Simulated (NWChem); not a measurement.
System: C₂H₅NOSi; SMILES C[Si@@H]1N=CO1

Excerpt of the output:

```
             Northwest Computational Chemistry Package (NWChem) 7.3.0
             --------------------------------------------------------

 C1  symmetry detected

                             Geometry "geometry" -> ""
                             -------------------------

 Output coordinates in angstroms (scale by  1.889725989 to convert to a.u.)

  No.       Tag          Charge          X              Y              Z
 ---- ---------------- ---------- -------------- -------------- --------------
    1 C                    6.0000    -0.04753690    -1.98004595     0.51258678
    2 Si                  14.0000     0.12332132    -0.39865860    -0.49597702
    3 N                    7.0000     1.09267828     0.94959835     0.13997567
    4 C                    6.0000    -0.02387663     1.54157626     0.34215707
    5 O                    8.0000    -1.07166811     0.80616259    -0.01516130
    6 H                    1.0000     0.02090786    -1.78266845     1.57865363
    7 H                    1.0000     0.73969059    -2.67611096     0.24686202
    8 H                    1.0000    -1.00124452    -2.45946408     0.31640673
    9 H                    1.0000     0.03725760    -0.49373991    -1.93945683
   10 H                    1.0000    -0.17003201     2.52753278     0.75421046

 Effective nuclear repulsion energy (a.u.)     227.0147119778

                                Z-matrix (autoz)
                                --------

 Units are Angstrom for bonds and degrees for angles

[...]

      ----------------------
      Optimization converged
      ----------------------

  Step       Energy      Delta E   Gmax     Grms     Xrms     Xmax
  ---- ---------------- -------- -------- -------- -------- --------
@   17    -498.09877907 -1.5D-07  0.00003  0.00001  0.00049  0.00125
                                     ok       ok       ok       ok

                                Z-matrix (autoz)
                                --------

 Units are Angstrom for bonds and degrees for angles

[...]

 Rotational Constants
 --------------------
 A=   0.296142 cm-1  (  0.426072 K)
 B=   0.119260 cm-1  (  0.171585 K)
 C=   0.103434 cm-1  (  0.148815 K)

 Temperature                      =   298.15K
 frequency scaling parameter      =   1.0000

 Zero-Point correction to Energy  =   44.356 kcal/mol  (  0.070686 au)
 Thermal correction to Energy     =   48.019 kcal/mol  (  0.076522 au)
 Thermal correction to Enthalpy   =   48.611 kcal/mol  (  0.077466 au)

 Total Entropy                    =   75.488 cal/mol-K
   - Translational                =   39.286 cal/mol-K (mol. weight =  87.0140)
   - Rotational                   =   25.582 cal/mol-K (symmetry #  =        1)
   - Vibrational                  =   10.620 cal/mol-K

 Cv (constant volume heat capacity) =   20.111 cal/mol-K
   - Translational                  =    2.979 cal/mol-K
   - Rotational                     =    2.979 cal/mol-K
   - Vibrational                    =   14.152 cal/mol-K

[normal modes left out]

 ----------------------------------------------------------------------------
 Normal Eigenvalue ||           Projected Infra Red Intensities
  Mode   [cm**-1]  || [atomic units] [(debye/angs)**2] [(KM/mol)] [arbitrary]
 ------ ---------- || -------------- ----------------- ---------- -----------
    1       -0.000 ||    0.000001           0.000         0.001       0.000
    2        0.000 ||    0.000010           0.000         0.009       0.003
    3        0.000 ||    0.001006           0.023         0.981       0.284
    4        0.000 ||    0.000830           0.019         0.809       0.234
    5        0.000 ||    0.000576           0.013         0.562       0.163
    6        0.000 ||    0.000315           0.007         0.307       0.089
    7      138.944 ||    0.000026           0.001         0.026       0.007
    8      177.787 ||    0.000461           0.011         0.449       0.130
    9      195.917 ||    0.000079           0.002         0.077       0.022
   10      428.051 ||    0.027392           0.632        26.703       7.728
   11      586.910 ||    0.029950           0.691        29.197       8.450
   12      628.862 ||    0.014380           0.332        14.018       4.057
   13      669.501 ||    0.000922           0.021         0.899       0.260
   14      725.132 ||    0.047062           1.086        45.879      13.277
   15      771.769 ||    0.030878           0.712        30.101       8.711
   16      794.960 ||    0.085279           1.967        83.134      24.059
   17      914.419 ||    0.146665           3.384       142.976      41.377
   18      962.021 ||    0.106797           2.464       104.111      30.130
   19     1006.546 ||    0.010368           0.239        10.107       2.925
   20     1160.253 ||    0.177279           4.090       172.820      50.014
   21     1267.643 ||    0.042052           0.970        40.995      11.864
   22     1311.474 ||    0.012390           0.286        12.078       3.495
   23     1417.570 ||    0.005150           0.119         5.020       1.453
   24     1418.103 ||    0.007139           0.165         6.960       2.014
   25     1637.941 ||    0.162917           3.759       158.820      45.963
   26     2273.760 ||    0.121143           2.795       118.096      34.177
   27     3062.094 ||    0.000146           0.003         0.142       0.041
   28     3145.636 ||    0.032037           0.739        31.231       9.038
   29     3165.139 ||    0.000114           0.003         0.111       0.032
   30     3182.059 ||    0.000008           0.000         0.008       0.002
 ----------------------------------------------------------------------------
```

Level: PBE0/def2-SVP. 

**Question.** Reconstruct the input file.

**Answer.** This is not unique; one that fits is the input that was run:
```
start job
memory heap 200 mb stack 900 mb global 1100 mb
geometry units angstroms
  C     -2.029766     0.546222     0.033577
  Si    -0.411327    -0.338896     0.413578
  N      1.061919     0.611332     0.711065
  C      1.447717     0.210226    -0.441447
  O      0.555772    -0.569999    -1.043161
  H     -1.857433     1.497509    -0.461898
  H     -2.572326     0.737418     0.952226
  H     -2.658634    -0.062205    -0.608473
  H     -0.473987    -1.633469     1.061834
  H      2.380662     0.442438    -0.930273
end
basis spherical
  * library def2-svp
end
dft
  xc pbe0
  iterations 150
end
driver
  maxiter 120
end
task dft optimize
task dft freq
```
